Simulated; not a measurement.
The numbers below are computed, except where a source is named.
Fl, 114 electrons, occupied as [Rn] 5f14 6d10 7s1 7p2 7d1 (a chosen configuration; the ground configuration is not known). Level of theory: scalar-relativistic Kohn-Sham, BLYP, spin-polarised, spherical densities, point nucleus; open shells are filled with parallel spins first (spin-orbit coupling, left out, can overturn this in heavy ions) (a radial shooting solver on a logarithmic mesh with Libxc functionals).

Local quantities along the radius. ELF = 1/(1 + alpha^2) is the electron localisation function; alpha = (tau - tau_W)/tau_unif compares the Pauli kinetic energy density with that of the uniform gas (summed over spins). tau is taken from the large components.

r (bohr)	ELF	alpha
0.000626	1.000	0.01101
0.0008901	1.000	0.01496
0.001266	1.000	0.02134
0.0018	0.999	0.03252
0.002559	0.997	0.05425
0.003638	0.990	0.1020
0.005173	0.953	0.2215
0.007415	0.765	0.5538
0.01054	0.409	1.203
0.01499	0.363	1.325
0.02132	0.642	0.7471
0.03031	0.754	0.5712
0.0431	0.494	1.012
0.06129	0.394	1.241
0.08714	0.688	0.6740
0.1239	0.452	1.102
0.1762	0.497	1.006
0.2505	0.673	0.6971
0.3562	0.294	1.551
0.5065	0.647	0.7394
0.7202	0.475	1.051
1.024	0.514	0.9724
1.456	0.549	0.9071
2.087	0.402	1.220
2.968	0.386	1.262
4.22	0.222	1.874
6	0.047	4.498
8.532	0.057	4.062
12.13	0.036	5.162
17.25	0.007	12.35
24.53	0.000	62.24

On this mesh the ELF has minima near r = 0.013, 0.051, 0.15, 0.36, 0.86 bohr, which separate the shells, and maxima near 0.030 (0.75), 0.087 (0.69), 0.21 (0.68), 0.51 (0.65), 1.2 (0.58), 3.0 (0.39).

Timing: the calculation behind this needed 0.46 s of wall time on one thread of Arm Neoverse V2. The host was shared, so the time is rough.
